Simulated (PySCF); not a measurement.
**A series of derivatives of 2-butanone**

Parent skeleton `[CH3:1][CH2:2][C:3]([CH3:4])=[O:5]`; one hydrogen on atom 2 is replaced by X. Hydrogens on one atom are averaged.

PySCF 2.14.0 with density-fitted response routines calculation with geometry from GFN2-xTB and σ from GIAO-PBE0/pcSseg-1; single conformer, gas phase, non-relativistic, averaged over atoms made equivalent by symmetry, fast rotation or ring inversion.

Scale: TMS for 13C and 1H; 17O vs H2O (reference shieldings calculated alike).

Parent (X = H): C1 9.5, C2 39.4, C3 211.7, C4 32.1, O5 668.0, H(C1) 1.05, H(C2) 2.32, H(C4) 2.11 ppm. Effects are Δδ = δ(X) − δ(H), positive for deshielding.

Problem. Give Δδ (ppm) for X = OiPr, F, CONH2, CCl3.

Solution. 
```
    X                      SMILES     C1     C2    C3    C4     O5  H(C1)  H(C2)  H(C4)
 OiPr        CC(=O)[C@H](C)OC(C)C  +11.2  +44.0  +6.6  -4.8  -12.7  +0.18  +1.33  +0.22
    F             CC(=O)[C@H](C)F  +11.9  +58.2  +6.4  -3.3   -8.7  +0.41  +2.59  +0.29
CONH2        CC(=O)[C@H](C)C(N)=O   +4.2  +19.3  +6.1  -3.0   -8.7  +0.37  +0.82  +0.11
 CCl3  CC(=O)[C@@H](C)C(Cl)(Cl)Cl   +8.8  +25.5  -2.8  +4.3  +11.9  +0.43  +1.01  +0.34
```

Problem. Which position responds most, and to which substituents?

Solution. C2: from +19.3 ppm with CONH2 to +58.2 ppm with F.

Unscaled 17O shifts of doubly bonded oxygen tend to come out too high, by tens of ppm or more. Experimental scales use liquid or dissolved standards, which lie at an offset from isolated H2O (liquid H2O: subtract about 36 ppm).

Timing: 5 timed runs behind this (PBE0/pcSseg-1 NMR shielding; inputs of 13 to 23 atoms) took 14 to 86 s of wall time each (median 47 s), on one thread of Intel Xeon Platinum 8488C (where recorded). Some hosts were shared, so the times are rough.
